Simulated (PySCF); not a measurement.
**How methods differ on the excitation energy of Rn²⁺**

Rn²⁺ [Xe] 4f14 5d10 6s2 6p4 (3P) → Rn²⁺ [Xe] 4f14 5d10 6s1 6p4 7s1 (5P), as a difference of total energies. All numbers are calculated (PySCF 2.14, scalar relativity through the core potential, in aug-cc-pVTZ-PP with ECP60MDF (6s5p4d2f, 55 functions)). Correlated levels: valence: 5s2 5p6 5d10 frozen. The calculations carry no spin-orbit coupling.

```
           method  excitation energy (eV)
              UHF                  27.745
              LDA                  28.746
              PBE                  28.341
             PBE0                  28.471
             BP86                  28.447
            HSE06                  28.469
    MP2 (valence)                  27.535
SCS-MP2 (valence)                  27.669
```

Task: How much does correlation contribute at MP2 (valence)?

Result: 27.535 − (27.745) = -0.210 eV, measured against UHF.

Spin-orbit coupling is strong in these open shells (close to jj coupling). The scalar numbers leave it out and a first-order estimate fails, so it can dominate the gap to the real levels.

The promoted electron is Rydberg-like, and one or two diffuse shells describe it only roughly, which tends to raise the upper state.

One determinant can mix LS terms or lose the atom's symmetry, so its energy needn't be that of a pure term.
